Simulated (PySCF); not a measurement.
## Steps of a relaxation of [Ce(NH2)3(H2O)]−

[Ce(NH2)3(H2O)]− (singlet in the valence; each metal's 4f electrons, 2 of them, lie in its core potential, out of spins and levels). PySCF 2.14.0, RKS PBE0, Ce lcecp-0-SVP with ECP48, N def2-SVP, H def2-SVP, O def2-SVP; non-relativistic Hamiltonian with scalar-relativistic core potentials where named; density fitting; no spin-orbit coupling. Origin of the start: template. Columns: position (Å) and force (eV/Å). Energies are counted from the last step; some of the 60 steps are shown. Forces carry noise of the integration grid, about 0.01 to 0.03 eV/Å.

Run from Python with OMP_NUM_THREADS=2. Where DIIS fails, smearing, a level shift and second-order steps follow.
It took 8 min on 2 threads of Arm Neoverse V1, with other jobs on the host, from the converged density of the start.

```xyz
13
step 0  E = 1.692 eV
Ce    0.0249   -0.0249    0.0249     0.35   -0.35    0.37
N     1.4628    1.4131    1.4628    -0.34   -0.14   -0.57
H     2.3904    1.1669    1.8035     0.17    0.31    0.24
H     1.2167    2.3407    1.8035     0.34    0.22    0.35
N    -1.4131   -1.4628    1.4628     0.14    0.34   -0.57
H    -2.3407   -1.2167    1.8035    -0.22   -0.34    0.35
H    -1.1669   -2.3904    1.8035    -0.31   -0.17    0.24
N     1.4628   -1.4628   -1.4131    -0.46    0.46    0.18
H     1.2167   -2.3904   -1.7538     0.31   -0.21   -0.21
H     2.3904   -1.2167   -1.7538     0.21   -0.31   -0.21
O    -1.5384    1.5384   -1.5384    -0.51    0.51   -0.42
H    -2.1934    2.1934   -1.2503     0.26   -0.26   -0.12
H    -1.5647    1.5647   -2.5076     0.06   -0.06    0.38
```

```xyz
13
step 20  E = 1.141 eV
Ce    0.1480   -0.1480    0.6039     0.05   -0.05    0.53
N     1.5015    1.7397    1.7477    -0.31   -0.41   -0.30
H     2.4205    1.8705    1.3090     0.08    0.09    0.04
H     1.4248    2.5357    2.3871     0.03   -0.04    0.03
N    -1.7397   -1.5015    1.7477     0.41    0.31   -0.30
H    -2.5357   -1.4248    2.3871     0.04   -0.03    0.03
H    -1.8705   -2.4205    1.3090    -0.09   -0.08    0.04
N     1.0168   -1.0168   -1.7238    -0.12    0.12   -0.38
H     0.7803   -1.8971   -2.2031    -0.13    0.05    0.15
H     1.8971   -0.7803   -2.2031    -0.05    0.13    0.15
O    -0.9790    0.9790   -1.4294    -0.22    0.22   -2.17
H    -1.6296    1.6296   -1.7803     0.85   -0.85    0.20
H    -0.4870    0.4870   -2.2041    -0.54    0.54    1.99
```

```xyz
13
step 39  E = 0.113 eV
Ce   -0.2039    0.2039    0.6292     0.06   -0.06   -0.04
N     1.4542    1.6528    1.8471    -0.01    0.20    0.01
H     2.2551    2.0345    1.3230    -0.09   -0.02    0.08
H     1.4477    2.2251    2.7016     0.07   -0.15   -0.06
N    -1.6528   -1.4542    1.8471    -0.20    0.01    0.01
H    -2.2251   -1.4477    2.7016     0.15   -0.07   -0.06
H    -2.0345   -2.2551    1.3230     0.02    0.09    0.08
N     0.8757   -0.8757   -1.8879     0.31   -0.31   -0.07
H     0.5834   -1.7344   -2.3557    -0.03    0.06    0.05
H     1.7344   -0.5834   -2.3557    -0.06    0.03    0.05
O    -0.9696    0.9696   -1.5510    -0.16    0.16   -0.15
H    -1.4517    1.4517   -2.2296     0.04   -0.04    0.08
H     0.1348   -0.1348   -2.0449    -0.11    0.11    0.02
```

Question: Where does the relaxation end?

Answer: It stopped unconverged at step 59:
```xyz
13
step 59  E = 0
Ce   -0.3158    0.3158    0.4202
N     1.2720    1.6241    1.8470
H     2.0153    2.3126    1.6831
H     1.3428    1.4378    2.8565
N    -1.6241   -1.2720    1.8470
H    -1.4378   -1.3428    2.8565
H    -2.3126   -2.0153    1.6831
N     0.8975   -0.8975   -1.9396
H     0.6247   -1.7798   -2.3718
H     1.7798   -0.6247   -2.3718
O    -1.0034    1.0034   -1.8346
H    -1.4583    1.4583   -2.5466
H     0.1676   -0.1676   -2.1812
```
